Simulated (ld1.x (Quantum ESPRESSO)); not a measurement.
# LDA (PZ) PAW dataset for berkelium (Bk), fully relativistic all-electron reference.

```json
{"Element": "Bk", "Generator": "ld1.x (Quantum ESPRESSO) 7.5", "Type": "PAW", "Functional": "LDA (PZ)", "Relativity": "fully relativistic", "Frozen core": "[Xe] 4f14 5d10", "Valence charge": "19", "Reference configuration": "5f9 6s2 6p6 6d0 7s2 7p0", "Partial waves": "6s (bound): rcut 1.80, rcutus 1.90 bohr; 7s (bound): rcut 1.80, rcutus 1.90 bohr; 6p (bound): rcut 2.90, rcutus 3.50 bohr; 7p (bound, empty): rcut 2.90, rcutus 3.50 bohr; 6d (bound, empty): rcut 2.60, rcutus 2.75 bohr; 6d channel at 1.45 Ry: rcut 2.60, rcutus 2.75 bohr; 5f (bound): rcut 1.50, rcutus 1.85 bohr; 5f channel at 0.1 Ry: rcut 1.50, rcutus 1.85 bohr", "Local potential": "all-electron potential smoothed inside 2.55 bohr (lloc = -1)", "Core correction": "Bessel-smoothed model core inside 1.05 bohr", "Augmentation charge": "GAUSS, radius 1.70 bohr"}
```

Open shells are filled in proportion to 2j + 1 (rel_dist='average').

All-electron outer shells of the reference configuration (LDA (PZ), scalar-relativistic, ld1.x):

```
shell  level (eV)  outermost node (bohr)  outermost maximum (bohr)
   5p     -252.33                   0.37                      0.64
   5d     -121.41                   0.39                      0.71
   6s      -54.72                   0.70                      1.21
   6p      -23.93                   0.80                      1.47
   7s       -4.14                   1.59                      3.28
   5f       -3.73                   0.39                      0.89
   6d       -1.08                   0.96                      2.43
   7p       -0.95                   2.08                      5.08
```

What the tests gave:

```
Configuration tests : test run stopped at test 5 of 7 (negative rho), 1 before it not solved; not counted: 5f8 6s2 6p6 6d0 7s0 7p0 (solver errors, printed error -2401 eV)
```

The ghost test of this file was not conclusive.

Generation and tests took about 11 s on one core of a shared server CPU.
